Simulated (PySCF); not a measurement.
Isomers of C7H6.

All values: PBE0/pcSseg-1 (PySCF) at GFN2-xTB geometries, gas phase, one conformer each.

**Question.** Rank by dipole moment, highest first.
A. `C1(=C/C#C)C(C)=C/1`
B. `[CH:1]#[C:2]/[CH:3]=[CH:4]/[C:5]1=[CH:6][CH2:7]1` with C3–C4–C5–C6 180°
C. 1,3,5-norcaratriene, `c12c(C1)cccc2`
D. `C#CC=C=C=CC`

**Answer.** A (3.65 D), D (1.51 D), B (0.46 D), C (0.01 D).

**Question.** Rank by LUMO energy, highest first.
A. `C#CC=C=C=CC`
B. `C#C/C=C1C=C/1C`
C. `C1c2ccccc21`

**Answer.** C (-0.35 eV), B (-0.49 eV), A (-1.96 eV).

**Question.** Rank by HOMO energy, lowest first.
A. `C#C/C=C1C=C/1C`
B. `c1ccc2c(c1)C2`
C. `C#CC=C=C=CC`

**Answer.** B (-6.87 eV), C (-6.47 eV), A (-5.68 eV).

All values together:

```json
{"SMILES": "C#C/C=C/C1=CC1", "μ (D)": "0.46", "HOMO (eV)": "-6.46", "LUMO (eV)": "-1.86", "lowest IAO charge (e)": "-0.285 (C)", "highest IAO charge (e)": "+0.205 (H)", "lowest Hirshfeld charge (e)": "-0.103 (C)", "highest Hirshfeld charge (e)": "+0.094 (H)"}
{"SMILES": "C#C/C=C1C=C/1C", "μ (D)": "3.65", "HOMO (eV)": "-5.68", "LUMO (eV)": "-0.49", "lowest IAO charge (e)": "-0.443 (C)", "highest IAO charge (e)": "+0.193 (H)", "lowest Hirshfeld charge (e)": "-0.157 (C)", "highest Hirshfeld charge (e)": "+0.084 (H)"}
{"SMILES": "c1ccc2c(c1)C2", "μ (D)": "0.01", "HOMO (eV)": "-6.87", "LUMO (eV)": "-0.35", "lowest IAO charge (e)": "-0.258 (C)", "highest IAO charge (e)": "+0.156 (H)", "lowest Hirshfeld charge (e)": "-0.062 (C)", "highest Hirshfeld charge (e)": "+0.051 (H)"}
{"SMILES": "C#CC=C=C=CC", "μ (D)": "1.51", "HOMO (eV)": "-6.47", "LUMO (eV)": "-1.96", "lowest IAO charge (e)": "-0.419 (C)", "highest IAO charge (e)": "+0.204 (H)", "lowest Hirshfeld charge (e)": "-0.108 (C)", "highest Hirshfeld charge (e)": "+0.092 (H)"}
```

Conformers: `[CH:1]#[C:2]/[CH:3]=[CH:4]/[C:5]1=[CH:6][CH2:7]1` with C3–C4–C5–C6 180°.

Cost: 4 timed runs behind this (PBE0/pcSseg-1 NMR shielding; inputs of 13 atoms) needed 11 to 59 s of wall time each, on one thread (processor not recorded).
